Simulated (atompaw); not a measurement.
Building the PAW (atompaw) potential for Mn (PBE, scalar-relativistic).

atompaw 4.2.0.5 was run on this input:

```
Mn 25
GGA-PBE scalarrelativistic loggrid 1500 logderivrange -4 5 226
4 4 3 0 0 0
4 0 0
4 1 0
3 2 5
0 0 0
c
c
c
v
c
c
v
v
2
2.35 1.75 2.20 1.25
y
0.8
n
y
0.5
n
y
-1
n
custom rrkj vanderbiltortho sinc
3 1 troulliermartins
2.35
2.35
2.30
2.35
1.40
1.40
PWSCFOUT
UPFDX 0.0125d0 UPFXMIN -7.d0 UPFZMESH 25.d0
END
```

Command:

```bash
atompaw < Mn.input > Mn.log
```

The program printed (summary file):

```
Completed calculations for Mn (AE)

 Exchange-correlation type: GGA, Perdew-Burke-Ernzerhof

 Radial integration grid is logarithmic
 r0 =   3.3078265E-04 h =   8.2695663E-03   n =      1500 rmax =   8.0000000E+01

 Scalar relativistic calculation

 AEatom converged in  30 iterations
   nz     =  25.00
   delta  =       5.924685974638E-17

 All Electron Orbital energies:
  n  l      occupancy      energy
  1  0      2.0000000E+00 -4.7389060E+02
  2  0      2.0000000E+00 -5.5973133E+01
  3  0      2.0000000E+00 -7.6219303E+00
  4  0      0.0000000E+00 -1.4285099E+00
  2  1      6.0000000E+00 -4.7614762E+01
  3  1      6.0000000E+00 -5.3234498E+00
  4  1      0.0000000E+00 -1.0210356E+00
  3  2      5.0000000E+00 -1.7873271E+00

 Total energy
   Total                    :    -2314.82649175142797

 ---
 Completed calculations for Mn (SC)

 Exchange-correlation type: GGA, Perdew-Burke-Ernzerhof

 Radial integration grid is logarithmic
 r0 =   3.3078265E-04 h =   8.2695663E-03   n =      1500 rmax =   8.0000000E+01

 Scalar relativistic calculation

 SCatom converged in   1 iterations
   nz     =  25.00
   delta  =       3.409988237507E-17

 Valence Electron Orbital energies:
  n  l      occupancy      energy
   4  0      0.0000000E+00 -1.4285099E+00
   4  1      0.0000000E+00 -1.0210356E+00
   3  2      5.0000000E+00 -1.7873271E+00

 Total energy
   Total                    :    -2314.82649175141614
   Valence                  :     -121.92868380958501

 PAW parameters:
       lmax =            2
         rc =    2.3609296202587382
        irc =         1074
   rc_shape =    1.7529541984473285
    rc_vloc =    2.2097719846193598
    rc_core =    1.2591612742551856
   Vloc: Norm-conserving Troullier-Martins with l= 3;e=   1.0000E+00
   Projector type: RRKJ pseudization + Vanderbilt ortho.
   Sinc^2 compensation charge shape zeroed at   1.7530E+00

 Number of basis functions     6
 No.   n  nodes  l      Energy         Cp coeff         Occ
  1    4    3    0   -0.1428510E+01  0.2934159E+02  0.0000000E+00
  2  999    4    0    0.8000000E+00  0.2252562E+00  0.0000000E+00
  3    4    2    1   -0.1021036E+01  0.1613176E+03  0.0000000E+00
  4  999    3    1    0.5000000E+00  0.1146853E+02  0.0000000E+00
  5    3    0    2   -0.1787327E+01  0.2267688E+03  0.5000000E+01
  6  999    1    2   -0.1000000E+01  0.1023534E+03  0.0000000E+00

 Eigenvalues of overlap operator (in the basis of projectors):
    1        1.61537844E-02
    2        3.46601910E-01
    3        1.30437280E+00
    4        4.18787868E+01
    5        5.60724514E+02
    6        5.44721660E+03

 Orbital leakage outside PAW augmentation regions
   orb  is_core?  %out_of_sphere
   1 0    T          -0.00
   2 0    T           0.00
   3 0    T           0.07
   4 0    F          56.85
   2 1    T           0.00
   3 1    T           0.28
   4 1    F          74.06
   3 2    F           4.94

 Summary of PAW energies
   Total valence energy     :   -121.92868685217863
   Smooth energy            :     18.80315776890512
   One center               :   -140.73184462108375
   Smooth kinetic           :     25.02365397231643
   Vloc energy              :     -2.22626947734721
   Smooth exch-corr         :    -14.12724661177613
   One-center xc            :    -88.97884300690356
```

The run took about 1.9 s on one core of a shared server CPU.
